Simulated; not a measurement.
Relaxation of MoN(NMe2)3 (C6H18MoN4) (charge 0, singlet) with RKS PBE-D4/def2-SVP.

Positions (Å) and forces (eV/Å) at steps 10, 11, 12, 13, 14, 15, 16, 17, 18, 19, 21 of 21:

```xyz
29
step=10 energy=-14309.8958 eV
Mo   -0.060    0.016    0.660   -0.020    0.065    0.030
N    -0.265    0.124    2.302    0.000   -0.006   -0.022
N     1.873   -0.084    0.299    0.011   -0.033   -0.010
C     2.323    0.029   -1.081    0.006   -0.004    0.019
C     2.975   -0.103    1.245   -0.018    0.009    0.003
H     2.933    0.949   -1.245    0.007    0.004    0.003
H     1.465    0.072   -1.785    0.002    0.004    0.001
H     2.950   -0.845   -1.379    0.003   -0.004    0.006
H     2.592   -0.184    2.278   -0.001    0.002    0.009
H     3.653   -0.967    1.049    0.006   -0.011    0.007
H     3.595    0.822    1.165    0.008    0.008    0.008
N    -0.890    1.691    0.034   -0.003   -0.019   -0.015
C    -1.068    1.949   -1.385   -0.004    0.004    0.006
C    -1.435    2.751    0.864    0.005    0.003    0.001
H    -2.147    2.082   -1.642    0.002   -0.007   -0.006
H    -0.688    1.108   -2.002    0.009   -0.007   -0.010
H    -0.536    2.876   -1.708    0.003    0.000   -0.009
H    -1.300    2.504    1.933    0.001    0.010   -0.012
H    -0.936    3.728    0.660    0.004    0.005   -0.014
H    -2.525    2.896    0.670   -0.005    0.003   -0.008
N    -1.057   -1.589    0.038    0.107   -0.240   -0.133
C    -2.255   -2.081    0.700   -0.040   -0.036    0.143
C    -0.476   -2.564   -0.885   -0.140    0.032    0.188
H    -2.999   -2.433   -0.057    0.036    0.012    0.084
H    -2.740   -1.271    1.291    0.126   -0.182   -0.087
H    -2.045   -2.941    1.395   -0.025    0.137   -0.155
H     0.429   -2.163   -1.386   -0.046    0.017    0.024
H    -0.165   -3.501   -0.344   -0.075    0.184   -0.132
H    -1.200   -2.870   -1.683    0.041    0.051    0.082
29
step=11 energy=-14309.9338 eV
Mo   -0.065    0.028    0.671   -0.068   -0.189    0.051
N    -0.274    0.146    2.311   -0.002    0.024   -0.022
N     1.872   -0.098    0.317   -0.006    0.086   -0.004
C     2.335    0.019   -1.058    0.029   -0.017   -0.014
C     2.967   -0.108    1.271    0.015   -0.022    0.015
H     2.950    0.938   -1.213    0.004   -0.005    0.010
H     1.483    0.071   -1.771    0.007   -0.004    0.004
H     2.961   -0.856   -1.355    0.003   -0.002    0.003
H     2.578   -0.181    2.302   -0.003   -0.002    0.004
H     3.648   -0.973    1.086    0.003   -0.002    0.009
H     3.587    0.817    1.190   -0.004    0.000    0.004
N    -0.892    1.693    0.015    0.035    0.042   -0.013
C    -1.064    1.937   -1.408   -0.020    0.012   -0.023
C    -1.433    2.768    0.830   -0.017    0.024   -0.004
H    -2.142    2.060   -1.673    0.005   -0.006   -0.007
H    -0.673    1.094   -2.016    0.003   -0.005   -0.001
H    -0.536    2.865   -1.735    0.000   -0.005   -0.003
H    -1.295    2.539    1.903   -0.002    0.009   -0.014
H    -0.932    3.740    0.607   -0.001   -0.004   -0.011
H    -2.524    2.912    0.636   -0.001    0.005   -0.007
N    -1.054   -1.596    0.077    0.092   -0.132   -0.129
C    -2.219   -2.138    0.761   -0.010   -0.018    0.107
C    -0.522   -2.508   -0.935   -0.119    0.065    0.168
H    -3.002   -2.435    0.018    0.043    0.007    0.086
H    -2.669   -1.377    1.436    0.109   -0.151   -0.085
H    -1.974   -3.047    1.374   -0.026    0.113   -0.121
H     0.362   -2.076   -1.449   -0.039    0.011    0.019
H    -0.191   -3.476   -0.472   -0.058    0.130   -0.090
H    -1.282   -2.759   -1.718    0.029    0.035    0.067
29
step=12 energy=-14309.9485 eV
Mo   -0.078    0.007    0.681    0.155    0.545   -0.022
N    -0.294    0.150    2.317   -0.014   -0.060   -0.009
N     1.870   -0.066    0.333    0.048   -0.150   -0.080
C     2.354    0.018   -1.043   -0.058   -0.030    0.169
C     2.961   -0.103    1.297   -0.105    0.026   -0.064
H     2.981    0.925   -1.206    0.025    0.037    0.008
H     1.513    0.068   -1.767   -0.019    0.011   -0.007
H     2.972   -0.870   -1.318    0.002   -0.005    0.024
H     2.564   -0.179    2.325   -0.015    0.007    0.022
H     3.630   -0.976    1.112    0.005   -0.029   -0.004
H     3.594    0.812    1.228    0.029    0.042    0.006
N    -0.876    1.692   -0.001   -0.083   -0.032   -0.019
C    -1.055    1.921   -1.430    0.003   -0.032    0.153
C    -1.430    2.780    0.799    0.058   -0.160   -0.094
H    -2.134    2.036   -1.694   -0.016   -0.002   -0.002
H    -0.661    1.076   -2.030    0.026   -0.037   -0.024
H    -0.533    2.847   -1.767    0.026    0.029   -0.012
H    -1.298    2.568    1.875    0.010   -0.009    0.024
H    -0.931    3.749    0.565    0.034    0.042   -0.026
H    -2.519    2.919    0.597   -0.017   -0.007   -0.015
N    -1.058   -1.614    0.094   -0.177    0.547    0.667
C    -2.175   -2.196    0.806   -0.074   -0.024   -0.060
C    -0.587   -2.441   -0.963    0.275   -0.354   -0.627
H    -3.001   -2.433    0.100   -0.106   -0.049   -0.047
H    -2.568   -1.496    1.556   -0.063    0.132    0.188
H    -1.900   -3.138    1.324    0.066   -0.223    0.066
H     0.273   -1.982   -1.491    0.034    0.006   -0.061
H    -0.237   -3.426   -0.577    0.049   -0.169   -0.027
H    -1.375   -2.647   -1.721   -0.099   -0.051   -0.128
29
step=13 energy=-14309.9998 eV
Mo   -0.079    0.030    0.692    0.035    0.131   -0.030
N    -0.305    0.173    2.325    0.015   -0.009    0.018
N     1.871   -0.068    0.350    0.011   -0.069   -0.008
C     2.372    0.010   -1.017   -0.018    0.036    0.009
C     2.952   -0.108    1.322    0.010    0.027    0.015
H     3.011    0.913   -1.171   -0.008   -0.026    0.008
H     1.540    0.070   -1.752    0.025    0.001    0.017
H     2.986   -0.884   -1.283    0.004   -0.002    0.013
H     2.545   -0.176    2.348    0.007    0.007   -0.010
H     3.618   -0.987    1.146   -0.018    0.015    0.009
H     3.593    0.805    1.255   -0.015   -0.030    0.010
N    -0.877    1.699   -0.021   -0.052   -0.036    0.008
C    -1.053    1.912   -1.450    0.044   -0.015   -0.031
C    -1.431    2.793    0.763    0.022    0.019    0.017
H    -2.132    2.016   -1.719    0.012   -0.004    0.001
H    -0.647    1.063   -2.042   -0.014    0.033    0.017
H    -0.535    2.841   -1.793   -0.013   -0.025   -0.004
H    -1.297    2.595    1.843   -0.008    0.020   -0.045
H    -0.931    3.761    0.515   -0.020   -0.023    0.003
H    -2.522    2.928    0.560    0.012    0.002   -0.006
N    -1.056   -1.607    0.129    0.007   -0.040    0.015
C    -2.135   -2.245    0.867   -0.097   -0.135    0.201
C    -0.636   -2.391   -1.023   -0.049   -0.274   -0.102
H    -3.008   -2.438    0.189    0.115   -0.001    0.148
H    -2.487   -1.593    1.702    0.158   -0.218   -0.243
H    -1.820   -3.239    1.301   -0.104    0.287   -0.154
H     0.202   -1.908   -1.571   -0.066    0.018    0.050
H    -0.268   -3.410   -0.708   -0.118    0.261   -0.095
H    -1.469   -2.556   -1.759    0.123    0.048    0.168
29
step=14 energy=-14310.0328 eV
Mo   -0.078    0.045    0.697   -0.073   -0.160   -0.040
N    -0.301    0.188    2.331    0.012    0.008   -0.009
N     1.873   -0.084    0.367    0.005    0.081    0.002
C     2.390   -0.003   -0.993   -0.013   -0.011    0.013
C     2.945   -0.113    1.351   -0.009   -0.012    0.011
H     3.033    0.899   -1.136    0.006   -0.008    0.004
H     1.568    0.063   -1.737    0.008   -0.007    0.000
H     3.005   -0.897   -1.253    0.004   -0.001    0.001
H     2.529   -0.168    2.373   -0.001    0.001    0.001
H     3.610   -0.996    1.191   -0.001   -0.001    0.008
H     3.588    0.797    1.278   -0.002   -0.005    0.004
N    -0.892    1.696   -0.037    0.032    0.017    0.002
C    -1.050    1.899   -1.470    0.008   -0.011    0.006
C    -1.442    2.805    0.730    0.001   -0.004   -0.009
H    -2.126    2.000   -1.752    0.004   -0.003   -0.004
H    -0.637    1.047   -2.050   -0.001   -0.006   -0.004
H    -0.529    2.824   -1.814   -0.001   -0.004   -0.007
H    -1.311    2.623    1.812   -0.007    0.008   -0.004
H    -0.935    3.766    0.469   -0.007   -0.002   -0.002
H    -2.530    2.942    0.522   -0.003    0.004   -0.008
N    -1.045   -1.610    0.152    0.031   -0.034   -0.111
C    -2.083   -2.292    0.916    0.011   -0.044    0.027
C    -0.695   -2.336   -1.069   -0.048   -0.042    0.100
H    -2.998   -2.436    0.286    0.082   -0.012    0.105
H    -2.371   -1.700    1.812    0.107   -0.100   -0.157
H    -1.748   -3.308    1.256   -0.058    0.139   -0.072
H     0.110   -1.826   -1.640   -0.044    0.042    0.056
H    -0.315   -3.365   -0.834   -0.072    0.132   -0.013
H    -1.568   -2.459   -1.760    0.028    0.038    0.097
29
step=15 energy=-14310.0595 eV
Mo   -0.082    0.047    0.698   -0.023   -0.038   -0.002
N    -0.307    0.190    2.331    0.014    0.005    0.007
N     1.873   -0.066    0.385    0.029    0.001   -0.009
C     2.406   -0.014   -0.970   -0.009   -0.003    0.030
C     2.933   -0.110    1.381   -0.012   -0.002   -0.001
H     3.062    0.878   -1.118    0.004   -0.007   -0.002
H     1.593    0.051   -1.725    0.010   -0.003    0.002
H     3.014   -0.919   -1.210   -0.002    0.005    0.001
H     2.504   -0.153    2.399    0.002    0.006   -0.004
H     3.585   -1.004    1.233   -0.005    0.006    0.009
H     3.593    0.789    1.311    0.000   -0.007    0.005
N    -0.884    1.696   -0.052   -0.029    0.015   -0.004
C    -1.036    1.880   -1.489    0.015   -0.002    0.012
C    -1.447    2.809    0.698    0.010   -0.012   -0.010
H    -2.111    1.976   -1.777    0.004   -0.004   -0.006
H    -0.620    1.020   -2.056   -0.002    0.005   -0.001
H    -0.515    2.802   -1.842    0.002   -0.006   -0.011
H    -1.327    2.638    1.784   -0.006    0.008   -0.014
H    -0.942    3.769    0.433   -0.005    0.003    0.001
H    -2.534    2.940    0.477    0.002    0.002   -0.004
N    -1.046   -1.605    0.161   -0.004   -0.061   -0.070
C    -2.020   -2.340    0.959   -0.012   -0.039    0.038
C    -0.768   -2.265   -1.113   -0.039   -0.075    0.054
H    -2.983   -2.454    0.395    0.114   -0.024    0.106
H    -2.238   -1.804    1.910    0.096   -0.107   -0.208
H    -1.654   -3.372    1.209   -0.081    0.163   -0.062
H    -0.001   -1.719   -1.705   -0.059    0.016    0.066
H    -0.369   -3.302   -0.953   -0.078    0.137   -0.023
H    -1.682   -2.357   -1.754    0.063    0.018    0.098
29
step=16 energy=-14310.0783 eV
Mo   -0.084    0.049    0.703   -0.010    0.036    0.003
N    -0.304    0.194    2.336    0.004   -0.012   -0.009
N     1.874   -0.063    0.403    0.024    0.015   -0.022
C     2.422   -0.030   -0.947   -0.009   -0.017    0.030
C     2.923   -0.105    1.411   -0.009   -0.008    0.000
H     3.086    0.854   -1.098    0.002   -0.003    0.004
H     1.618    0.032   -1.711    0.005   -0.006    0.002
H     3.026   -0.943   -1.170   -0.004    0.007    0.003
H     2.483   -0.127    2.425    0.004    0.005   -0.006
H     3.566   -1.009    1.285   -0.006    0.007    0.006
H     3.594    0.785    1.335   -0.001   -0.003    0.002
N    -0.888    1.691   -0.065   -0.005    0.018   -0.014
C    -1.018    1.863   -1.506   -0.003   -0.004    0.025
C    -1.457    2.814    0.666    0.008   -0.031   -0.014
H    -2.088    1.958   -1.812    0.006   -0.002   -0.003
H    -0.596    0.997   -2.059    0.000    0.003   -0.001
H    -0.489    2.779   -1.862    0.006   -0.002   -0.002
H    -1.352    2.656    1.755   -0.004    0.003   -0.006
H    -0.948    3.771    0.397    0.001    0.003   -0.001
H    -2.541    2.945    0.430    0.002   -0.001   -0.003
N    -1.046   -1.601    0.167   -0.024   -0.089   -0.029
C    -1.952   -2.391    0.995   -0.012   -0.034    0.049
C    -0.849   -2.194   -1.154   -0.037   -0.059    0.046
H    -2.956   -2.484    0.502    0.149   -0.036    0.100
H    -2.098   -1.912    1.990    0.079   -0.102   -0.258
H    -1.557   -3.431    1.156   -0.108    0.193   -0.052
H    -0.132   -1.604   -1.769   -0.067   -0.017    0.085
H    -0.428   -3.231   -1.073   -0.091    0.147   -0.026
H    -1.807   -2.261   -1.731    0.101   -0.010    0.091
29
step=17 energy=-14310.0904 eV
Mo   -0.086    0.052    0.706   -0.004    0.063    0.000
N    -0.306    0.196    2.339    0.013   -0.012   -0.016
N     1.875   -0.055    0.417    0.022   -0.014   -0.022
C     2.433   -0.055   -0.929   -0.013   -0.007    0.035
C     2.916   -0.090    1.433   -0.010   -0.002   -0.003
H     3.104    0.823   -1.094    0.002   -0.004    0.002
H     1.637   -0.004   -1.702    0.003   -0.006    0.005
H     3.034   -0.975   -1.128   -0.008    0.009    0.007
H     2.468   -0.090    2.444    0.005    0.005   -0.008
H     3.550   -1.004    1.329   -0.006    0.007    0.003
H     3.597    0.791    1.347    0.000   -0.001    0.002
N    -0.885    1.691   -0.075   -0.026   -0.010   -0.013
C    -0.998    1.856   -1.518    0.006    0.000    0.024
C    -1.468    2.815    0.645    0.008   -0.026   -0.008
H    -2.064    1.951   -1.837    0.005    0.000    0.002
H    -0.570    0.988   -2.062    0.004    0.003   -0.002
H    -0.464    2.770   -1.872    0.005    0.002   -0.002
H    -1.378    2.660    1.735   -0.003    0.002   -0.006
H    -0.957    3.772    0.379    0.002    0.005    0.000
H    -2.549    2.942    0.392    0.004   -0.002   -0.001
N    -1.044   -1.600    0.172   -0.021   -0.049   -0.008
C    -1.896   -2.432    1.014   -0.013   -0.035    0.059
C    -0.917   -2.139   -1.178   -0.009   -0.066    0.016
H    -2.927   -2.510    0.580    0.122   -0.034    0.070
H    -1.981   -1.999    2.036    0.048   -0.071   -0.221
H    -1.489   -3.474    1.104   -0.092    0.159   -0.030
H    -0.246   -1.514   -1.810   -0.053   -0.025    0.072
H    -0.482   -3.172   -1.165   -0.081    0.123   -0.019
H    -1.907   -2.195   -1.700    0.090   -0.014    0.063
29
step=18 energy=-14310.0980 eV
Mo   -0.088    0.057    0.705   -0.002   -0.015    0.009
N    -0.302    0.197    2.338   -0.004    0.000   -0.012
N     1.873   -0.054    0.425    0.009    0.016   -0.016
C     2.438   -0.084   -0.918   -0.001   -0.007    0.018
C     2.909   -0.072    1.447   -0.001   -0.008    0.005
H     3.112    0.788   -1.098   -0.001   -0.008    0.000
H     1.646   -0.050   -1.695    0.004   -0.006    0.006
H     3.038   -1.010   -1.093   -0.006    0.009    0.002
H     2.456   -0.043    2.455    0.005    0.002   -0.016
H     3.539   -0.991    1.368   -0.007    0.012    0.002
H     3.597    0.803    1.343   -0.004   -0.007    0.000
N    -0.893    1.689   -0.083    0.007    0.009   -0.017
C    -0.973    1.864   -1.526   -0.010    0.002    0.013
C    -1.485    2.811    0.631   -0.005   -0.003   -0.002
H    -2.032    1.961   -1.869    0.011    0.002    0.000
H    -0.533    0.999   -2.067    0.001    0.004    0.002
H    -0.430    2.780   -1.863    0.000   -0.003    0.004
H    -1.414    2.652    1.723   -0.004    0.001   -0.008
H    -0.967    3.768    0.378   -0.003    0.000    0.003
H    -2.561    2.941    0.361    0.006    0.000    0.001
N    -1.042   -1.599    0.174   -0.017   -0.057   -0.038
C    -1.850   -2.463    1.027    0.002   -0.005    0.021
C    -0.972   -2.101   -1.194   -0.008   -0.014    0.031
H    -2.898   -2.540    0.643    0.068   -0.012    0.029
H    -1.886   -2.063    2.061    0.018   -0.028   -0.106
H    -1.434   -3.502    1.064   -0.040    0.075   -0.012
H    -0.338   -1.451   -1.837   -0.036   -0.021    0.045
H    -0.530   -3.129   -1.231   -0.044    0.069    0.000
H    -1.984   -2.155   -1.668    0.061   -0.006    0.034
29
step=19 energy=-14310.1014 eV
Mo   -0.090    0.058    0.702   -0.007    0.013    0.001
N    -0.308    0.200    2.335    0.006   -0.006   -0.003
N     1.872   -0.047    0.428    0.009   -0.011   -0.017
C     2.441   -0.117   -0.911   -0.004    0.001    0.014
C     2.904   -0.052    1.453    0.001    0.001    0.001
H     3.119    0.747   -1.114   -0.002   -0.008    0.001
H     1.651   -0.102   -1.693    0.001   -0.003    0.005
H     3.038   -1.049   -1.059   -0.005    0.007    0.004
H     2.448    0.002    2.459    0.003    0.002   -0.007
H     3.526   -0.978    1.396   -0.003    0.006    0.002
H     3.599    0.814    1.332   -0.001   -0.004    0.001
N    -0.893    1.692   -0.087   -0.013   -0.003   -0.014
C    -0.946    1.880   -1.530    0.000    0.003    0.010
C    -1.503    2.805    0.625    0.001    0.002    0.003
H    -1.998    1.978   -1.892    0.006    0.002    0.001
H    -0.493    1.022   -2.071    0.004    0.002    0.002
H    -0.399    2.800   -1.848   -0.001   -0.001    0.002
H    -1.455    2.637    1.716    0.000   -0.002   -0.008
H    -0.984    3.766    0.392   -0.004   -0.003    0.001
H    -2.573    2.935    0.333    0.006   -0.001    0.000
N    -1.041   -1.601    0.175   -0.003   -0.023   -0.037
C    -1.812   -2.486    1.036    0.002    0.008   -0.010
C    -1.013   -2.077   -1.203   -0.004    0.009    0.046
H    -2.871   -2.566    0.688    0.017   -0.005    0.006
H    -1.814   -2.107    2.075    0.006   -0.003   -0.022
H    -1.390   -3.520    1.037   -0.008    0.012   -0.002
H    -0.410   -1.409   -1.855   -0.012   -0.002    0.014
H    -0.565   -3.097   -1.275   -0.012    0.010   -0.001
H    -2.039   -2.131   -1.642    0.015   -0.004    0.006
29
step=21 energy=-14310.1029 eV
Mo   -0.094    0.061    0.699   -0.003    0.002   -0.010
N    -0.310    0.201    2.332    0.000   -0.002    0.004
N     1.868   -0.046    0.428   -0.003    0.000   -0.016
C     2.438   -0.171   -0.907   -0.002    0.000    0.003
C     2.900   -0.017    1.453    0.007    0.000    0.003
H     3.118    0.682   -1.145   -0.002   -0.003    0.003
H     1.648   -0.189   -1.688    0.000   -0.001    0.005
H     3.033   -1.110   -1.015   -0.002    0.003    0.003
H     2.444    0.080    2.455    0.001    0.000   -0.003
H     3.516   -0.949    1.433    0.001    0.003    0.001
H     3.600    0.839    1.298    0.001   -0.002    0.002
N    -0.899    1.694   -0.090    0.002    0.002    0.003
C    -0.897    1.912   -1.530   -0.002    0.000   -0.001
C    -1.537    2.791    0.621    0.001   -0.001   -0.002
H    -1.934    2.009   -1.932    0.004    0.001    0.001
H    -0.413    1.071   -2.071    0.000    0.002    0.004
H    -0.346    2.844   -1.805   -0.003   -0.002    0.001
H    -1.528    2.603    1.710    0.000   -0.002   -0.003
H    -1.015    3.759    0.424   -0.002   -0.002    0.000
H    -2.597    2.923    0.294    0.003   -0.001    0.000
N    -1.040   -1.603    0.174    0.000   -0.002   -0.018
C    -1.769   -2.511    1.046   -0.002   -0.003   -0.005
C    -1.064   -2.049   -1.212    0.001    0.002    0.009
H    -2.839   -2.598    0.737    0.003    0.000    0.000
H    -1.734   -2.154    2.091    0.000    0.001   -0.001
H    -1.336   -3.540    1.009   -0.002    0.001    0.002
H    -0.503   -1.356   -1.875   -0.003   -0.001    0.008
H    -0.605   -3.061   -1.327   -0.003    0.006    0.003
H    -2.107   -2.112   -1.607    0.007    0.000    0.006
```

In the def2 sets Mo takes a core potential; there is no spin–orbit coupling. The restricted singlet is unstable towards broken spin symmetry in Hartree–Fock (as tested in another run); at PBE-D4/def2-SVP this wasn't settled.

The PBE-D4/def2-SVP relaxation behind this (29 atoms in its input) took 86 s on one NVIDIA H100 GPU, with 2 threads of AMD EPYC 7R13. Launch command: `dft run in.yaml --threads 2 --pin off --events-out ev --progress --plain --max-ram 32768MiB --backend cuda --devices 0, --max-vram 18GiB`. The host and GPU were shared with other jobs. The program was a development build.
